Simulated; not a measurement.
Results of a calculation; reference values are marked as such.
Species: Ra+. Configuration: [Rn] 7s1. Code: a radial shooting solver on a logarithmic mesh with Libxc functionals. Model: non-relativistic Kohn-Sham, exchange-only B88, spin-polarised, spherical densities, point nucleus; open shells are filled with parallel spins first (spin-orbit coupling, left out, can overturn this in heavy ions); relativity is left out, which matters for an element this heavy.

Unscreened Slater integrals over Kohn-Sham orbitals (eV). They are taken over the spin-up orbitals.

| integral | value |
|---|---|
| F0(7s,7s) | 5.1019 |
| F0(7s,6p) | 6.2551 |
| G1(7s,6p) | 0.48012 |
| F0(7s,6s) | 6.3454 |
| G0(7s,6s) | 0.26942 |
| F0(7s,5d) | 6.6385 |
| G2(7s,5d) | 0.18488 |
| F0(6p,6p) | 11.391 |
| F2(6p,6p) | 6.2210 |
| F0(6p,6s) | 12.101 |
| G1(6p,6s) | 8.2291 |
| F0(6p,5d) | 14.036 |
| F2(6p,5d) | 4.3752 |
| G1(6p,5d) | 1.2089 |
| G3(6p,5d) | 1.1749 |
| F0(6s,6s) | 13.006 |
| F0(6s,5d) | 15.681 |
| G2(6s,5d) | 1.8623 |
| F0(5d,5d) | 24.836 |
| F2(5d,5d) | 13.191 |
| F4(5d,5d) | 8.9592 |

The calculation behind this took 0.46 s on one thread (processor not recorded).
